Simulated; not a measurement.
C3H7NSi, SMILES `NC#CC[SiH3]`, relaxed with RKS PBE0-D4/def2-TZVP from a PBE-D4/def2-SVP geometry. The force threshold is 0.005 eV/Å; the program also tests the step.

Charge 0, multiplicity 1.

Start:

```xyz
12

N    -1.506    2.553   -0.406
C    -1.082    1.310   -0.081
C    -0.683    0.202    0.273
C    -0.142   -1.090    0.658
Si    1.610   -1.320   -0.070
H    -1.093    2.949   -1.257
H    -2.521    2.691   -0.387
H    -0.766   -1.941    0.301
H    -0.056   -1.201    1.764
H     2.526   -0.245    0.445
H     2.158   -2.665    0.331
H     1.555   -1.244   -1.571
```

| step | energy (eV) | largest force (eV/Å) | largest move (Å) |
| --- | --- | --- | --- |
| 1 | -12583.7786 | 1.866 | 0.000 |
| 2 | -12583.8441 | 0.220 | 0.042 |
| 3 | -12583.8473 | 0.039 | 0.009 |
| 4 | -12583.8474 | 0.016 | 0.004 |
| 5 (rejected) | -12583.8474 | 0.073 | 0.002 |
| 6 | -12583.8475 | 0.008 | 0.001 |
| 7 | -12583.8475 | 0.005 | 0.004 |
| 8 | -12583.8475 | 0.005 | 0.005 |
| 9 | -12583.8475 | 0.004 | 0.007 |

End:

```xyz
12

N    -1.492    2.523   -0.402
C    -1.064    1.288   -0.077
C    -0.672    0.204    0.272
C    -0.137   -1.084    0.657
Si    1.591   -1.302   -0.072
H    -1.066    2.919   -1.227
H    -2.493    2.643   -0.400
H    -0.764   -1.910    0.301
H    -0.062   -1.183    1.746
H     2.495   -0.239    0.435
H     2.137   -2.631    0.321
H     1.528   -1.228   -1.554
```

Hardware: 4 threads of an AMD EPYC 7B13 on a shared host. Wall time 25 s, peak host memory 0.51 GiB.
